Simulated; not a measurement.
Results of a calculation; reference values are marked as such.
Species: Lv II. Configuration: [Rn] 5f14 6d10 7p(up 2, down 2) 7s(up 0.5, down 0.5) (fractional occupations, a model configuration). Level of theory: scalar-relativistic Kohn-Sham, LDA (Slater exchange, Perdew-Wang correlation), spin-polarised, spherical densities, finite nucleus; Fermi nuclear charge, rms radius 6.12 fm (estimated from 0.836 A^(1/3) + 0.57 fm) (a radial shooting solver on a logarithmic mesh with Libxc functionals).

Unscreened Slater integrals over Kohn-Sham orbitals (eV). They are taken over the spin-up orbitals.

| integral | value |
|---|---|
| F0(7p,7p) | 8.9076 |
| F2(7p,7p) | 4.8853 |
| F0(7p,7s) | 10.205 |
| G1(7p,7s) | 5.0045 |
| F0(7p,6d) | 10.816 |
| F2(7p,6d) | 3.7971 |
| G1(7p,6d) | 1.5594 |
| G3(7p,6d) | 1.2963 |
| F0(7p,6p) | 11.168 |
| F2(7p,6p) | 2.8261 |
| G0(7p,6p) | 0.42759 |
| G2(7p,6p) | 0.60320 |
| F0(7s,7s) | 12.788 |
| F0(7s,6d) | 14.401 |
| G2(7s,6d) | 4.7892 |
| F0(7s,6p) | 15.303 |
| G1(7s,6p) | 1.9710 |
| F0(6d,6d) | 17.615 |
| F2(6d,6d) | 9.4914 |
| F4(6d,6d) | 6.4422 |
| F0(6d,6p) | 19.763 |
| F2(6d,6p) | 10.012 |
| G1(6d,6p) | 11.442 |
| G3(6d,6p) | 7.2699 |
| F0(6p,6p) | 23.319 |
| F2(6p,6p) | 12.800 |

Derived for the open shells (J is the average intra-shell exchange parameter used in DFT+U). 7p: J = F2/5 = 0.9771 eV.

Run time: the run behind this took 0.39 s of wall time on one thread (processor not recorded).
